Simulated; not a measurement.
Reactions of BClH4SeSi, SMILES `B[Se][SiH2]Cl`.

Calculated with an electronic-structure code (gas phase, PBE0-D4/def2-TZVP geometries, no zero-point term in ΔE). CCSD(T)/CBS is the MP2 limit (def2-TZVPP, def2-QZVPP) plus CCSD(T) − MP2 in def2-TZVPP, frozen cores. This one scheme is used for every species. Functionals use def2-TZVPP. For As, Ge, Se outer-core shells are correlated without core-valence functions, which leaves a few kJ/mol of doubt a bond. Scalar relativity is left out up to krypton. One conformer a species, not always the lowest.

```tsv
reaction	ωB97M-V (kJ/mol)	B2PLYP (kJ/mol)
`B[Se][SiH2]Cl` + `[NH2][GeH3]` → `Cl[SiH2][NH][GeH3]` + `B[SeH]`	-22	-22
`B[Se][SiH2]Cl` + `N[Si](O)(O)F` → `O[Si](O)(F)N[SiH2]Cl` + `B[SeH]`	-16	-15
`B[Se][SiH2]Cl` + `F[SiH3]` → `B[Se][SiH2]F` + `[SiH3]Cl`	-3	-3
`B[Se][SiH2]Cl` + `F[SiH2]Cl` → `B[SiH](F)Cl` + `Cl[SiH2][SeH]`	114	116
`B[Se][SiH2]Cl` + `CN[SiH2]Cl` → `BN(C)[SiH2]Cl` + `Cl[SiH2][SeH]`	-51	-48
`B[Se][SiH2]Cl` + `CSC=N` → `BN=CSC` + `Cl[SiH2][SeH]`	-31	-34
`B[Se][SiH2]Cl` + `C=O` → `B[Se]C=O` + `[SiH3]Cl`	57	49
`B[Se][SiH2]Cl` + `OC[AsH2]` → `B[AsH]CO` + `Cl[SiH2][SeH]`	65	67
`B[Se][SiH2]Cl` + `CBCl` → `BBCl` + `C[Se][SiH2]Cl`	157	157
`B[Se][SiH2]Cl` + `BNCC` → `BN(B)CC` + `Cl[SiH2][SeH]`	-12	-8
```

Task: Give the CCSD(T)/CBS values in the same order. (Best estimate.)

Result: The calculation gave: -20, -12, -1, 117, -46, -23, 60, 66, 158, -7 kJ/mol.

Largest T1 diagnostic: 0.016, for `B[Se]C=O`.

Wall-clock times of runs on species here (4 to 14 atoms): PBE0-D4/def2-TZVPP single point (25 runs), 0.35 to 4.1 s each on 2 to 4 threads, plus one NVIDIA H100 GPU for one of the runs; PBE0-D4/def2-TZVP vibrational analysis (21 runs), 4 s to 3.1 min each on 2 to 4 threads. They ran on various AMD EPYC, Arm Neoverse and Intel Xeon processors (where recorded). Some hosts and some GPUs were shared, so the times are rough. The program was a development build.
